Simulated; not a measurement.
Results of a calculation; reference values are marked as such.
Ionisation ladder of plutonium, from Pu36+ to Pu41+. Each ion is in the ground configuration listed by NIST, and IE = E(next ion) - E(this ion). Code: a radial shooting solver on a logarithmic mesh with Libxc functionals. Model: Dirac Kohn-Sham, LDA (Slater exchange, Perdew-Wang correlation), spin-unpolarised, spherical densities, finite nucleus; open shells are shared between the two j in proportion to 2j + 1; Fermi nuclear charge, rms radius 5.8948 fm.

species,configuration,"IE, Delta-SCF (eV)",-e(HOMO) (eV),HOMO,<r> HOMO (bohr),"IE, NIST (eV)",kind,error (eV)
Pu36+,[Kr] 4d10 4f12,1575.2,1534.8,4f7/2,0.320,1500,theory,+75.2
Pu37+,[Kr] 4d10 4f11,1644.1,1603.1,4f7/2,0.317,1580,theory,+64.1
Pu38+,[Kr] 4d10 4f10,1714.1,1672.4,4f7/2,0.314,1660,theory,+54.1
Pu39+,[Kr] 4d10 4f9,1785.1,1742.7,4f7/2,0.311,1740,theory,+45.1
Pu40+,[Kr] 4d10 4f8,1857.3,1814.2,4f7/2,0.308,1820,theory,+37.3
Pu41+,[Kr] 4d10 4f7,1930.4,1886.7,4f7/2,0.305,1890,theory,+40.4

Reference values: NIST Atomic Spectra Database (exp. = measured, semi-emp. = semi-empirical, theory = theoretical value adopted there). The ionisation energy per charge of the ion left behind rises most, in proportion, at Pu37+ ([Kr] 4d10 4f11), from 42.572 to 43.265 eV. Spin polarisation and multiplet splitting are left out, so open shells lie too high by an amount that depends on their filling. Sharing an open shell by 2j + 1 raises it above the true ground level by a part of the spin-orbit splitting, which enters the differences from NIST.

Beside tabulated values, note that spin-unpolarised runs miss the spin-polarisation part of the exchange energy of open shells.

Run times: 7 timed runs behind this took 0.1 to 2.7 s of wall time each (median 0.1 s), on one thread (processor not recorded).
